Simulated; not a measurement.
The numbers below are computed, except where a source is named.
Isoelectronic series with 29 electrons, each ion in its NIST ground configuration. Level of theory: Dirac Kohn-Sham, PBE, spin-unpolarised, spherical densities, finite nucleus; Fermi nuclear charge, rms radius of each element as measured or else 0.836 A^(1/3) + 0.57 fm (a radial shooting solver on a logarithmic mesh with Libxc functionals). Total energies (hartree) and orbital eigenvalues (hartree):

| ion | configuration | E (hartree) | 4s1/2 | 3d5/2 | 3d3/2 |
|---|---|---|---|---|---|
| Tl52+ | [Ar] 3d10 4s1 | -18211.9128 | -115.5663 | -186.5733 | -190.4385 |
| Bi54+ | [Ar] 3d10 4s1 | -19279.8023 | -124.2535 | -199.7999 | -204.1436 |
| Fr58+ | [Ar] 3d10 4s1 | -21533.6418 | -142.7654 | -227.5968 | -233.0315 |
| Ac60+ | [Ar] 3d10 4s1 | -22722.6056 | -152.6152 | -242.1676 | -248.2204 |
| Pa62+ | [Ar] 3d10 4s1 | -23954.5230 | -162.8761 | -257.1873 | -263.9106 |
| Np64+ | [Ar] 3d10 4s1 | -25231.0964 | -173.5627 | -272.6562 | -280.1054 |
| Am66+ | [Ar] 3d10 4s1 | -26553.4484 | -184.6864 | -288.5750 | -296.8088 |
| Bk68+ | [Ar] 3d10 4s1 | -27925.7197 | -196.2770 | -304.9430 | -314.0230 |
| Es70+ | [Ar] 3d10 4s1 | -29347.8334 | -208.3399 | -321.7616 | -331.7532 |
| Md72+ | [Ar] 3d10 4s1 | -30822.8289 | -220.8991 | -339.0309 | -350.0028 |
| Lr74+ | [Ar] 3d10 4s1 | -32353.2030 | -233.9757 | -356.7512 | -368.7759 |
| Db76+ | [Ar] 3d10 4s1 | -33942.5825 | -247.5987 | -374.9226 | -388.0760 |
| Bh78+ | [Ar] 3d10 4s1 | -35593.8096 | -261.7923 | -393.5454 | -407.9075 |
| Mt80+ | [Ar] 3d10 4s1 | -37309.7933 | -276.5808 | -412.6204 | -428.2751 |

Estimate the row of At56+ ([Ar] 3d10 4s1).

Answer. E (hartree) -20386.7697; 4s1/2 -133.3169; 3d5/2 -213.4742; 3d3/2 -218.3401.

Run times: 15 timed runs behind this took 0.11 to 0.12 s of wall time each (median 0.11 s), on one thread (processor not recorded).
